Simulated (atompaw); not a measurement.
# Tl (Z = 81): PAW (atompaw) pseudisation with LDA (PW92), scalar-relativistic reference atom.

Tl (Z = 81), PAW, made with atompaw 4.2.0.5 (LDA (PW92), scalar-relativistic). Core [Xe] 4f14 5d10, reference 6s2 6p1. Waves: 6s (bound): rc 2.35 bohr; 6s channel at 0.2 Ry: rc 1.80 bohr; 6p (bound): rc 2.35 bohr; 6p channel at 2.5 Ry: rc 2.35 bohr. Local part: troulliermartins scheme with l = 2 at 0 Ry, radius 2.00 bohr. Core correction: smooth core density matched at 1.65 bohr. Augmentation charge: besselshape compensation charge, radius 2.10 bohr; PAW radius 2.35 bohr; waves and projectors: custom rrkj gramschmidtortho.

All-electron outer shells of the reference configuration (LDA (PW92), scalar-relativistic, ld1.x):

```csv
shell,level (eV),outermost node (bohr),outermost maximum (bohr)
5p,-76.26,0.50,0.90
5d,-15.62,0.53,1.11
6s,-9.83,1.04,2.08
6p,-2.58,1.23,2.91
```

(1) Does the generator finish with these settings?

Answers

(1) No. atompaw 4.2.0.5 stopped with "atompaw: The overlap operator has at least one negative eigenvalue!": the overlap operator built from these waves and projectors is not positive definite.

Timing: the atompaw run behind this lasted 22 s of wall time on one thread (processor not recorded).
